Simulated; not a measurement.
Reactions of CH₆FInSi, SMILES `C[SiH](F)[InH2]`.

Calculated with an electronic-structure code (gas phase, PBE0-D4/def2-TZVP geometries, no zero-point term in ΔE). CCSD(T)/CBS adds triple-zeta CCSD(T) − MP2 to the extrapolated MP2 energy (def2 sets, frozen cores). This one scheme is used for every species. Functionals use def2-TZVPP. Elements past krypton have def2 core potentials. For Br, Ge, In outer-core shells are correlated without core-valence functions, which leaves a few kJ/mol of doubt a bond. Scalar relativity is left out up to krypton. One conformer a species, not always the lowest. Close contacts that the SMILES don't draw, and that count in the energies: In···O 2.48 Å in `OC[CH2][InH2]`.

```
                                                                       reaction  PBE0-D4 (eV)  PBE-D4 (eV)  ωB97M-V (eV)
                                        `C[SiH](F)[InH2]` → `F[CH2][InH][SiH3]`          2.53         2.43          2.61
            `C[SiH](F)[InH2]` + `O[SiH](O)S` → `C[SiH](F)S[SiH](O)O` + `[InH3]`         -0.72        -0.68         -0.79
                                   `C[SiH](F)[InH2]` → `[CH3][InH2]` + `F[SiH]`          2.71         2.59          2.45
                     `C[SiH](F)[InH2]` + `N=C=O` → `O=C=[N][InH2]` + `C[SiH2]F`         -0.57        -0.50         -0.69
 `C[SiH](F)[InH2]` + `CC[CH2][GeH3]` → `CC[C@@H]([GeH3])[Si@@H](F)[InH2]` + CH₄         -0.09        -0.10         -0.09
`C[SiH](F)[InH2]` + `[SiH3]CO[SiH3]` → `[SiH3]O[CH]([SiH3])[InH2]` + `C[SiH2]F`          0.39         0.37          0.32
        `C[SiH](F)[InH2]` + `C[S][AlH][OH]` → `C[S][AlH][O][InH2]` + `C[SiH2]F`         -0.29        -0.28         -0.42
                             `C[SiH](F)[InH2]` + HBr → `C[SiH](F)Br` + `[InH3]`         -0.90        -0.83         -0.99
                  `C[SiH](F)[InH2]` + `OCCCS` → `C[SiH](F)CS` + `OC[CH2][InH2]`         -0.21        -0.21         -0.35
`C[SiH](F)[InH2]` + `O[SiH](O)N[SiH3]` → `C[SiH](F)N[SiH](O)O` + `[SiH3][InH2]`         -0.46        -0.45         -0.46
```

Task: Give the CCSD(T)/CBS values in the same order. (Best estimate.)

Result: The calculation gave: 2.62, -0.71, 2.52, -0.76, -0.13, 0.21, -0.51, -0.94, -0.37, -0.44 eV.

Largest T1 diagnostic: 0.018, for `N=C=O`.

Wall times of runs on species here (2 to 19 atoms): PBE-D4/def2-TZVPP single point (25 runs), 0.3 to 10 s each on 2 to 4 threads, plus one NVIDIA H100 GPU for 4 of the runs; B97M-V/def2-TZVPP single point (19 runs), 1 to 15 s each on 2 to 4 threads, plus one NVIDIA H100 GPU for 2 of the runs; PBE0-D4/def2-TZVP relaxation (25 runs), 0.85 s to 3.1 min each on 2 to 4 threads, plus one NVIDIA H100 GPU for 4 of the runs; PBE0-D4/def2-TZVP vibrational analysis (18 runs), 1.7 s to 3 min each on 2 to 4 threads, plus one NVIDIA H100 GPU for one of the runs. They ran on various AMD EPYC, Arm Neoverse and Intel Xeon processors (where recorded). Some hosts and some GPUs were shared with other jobs. The program was a development build.
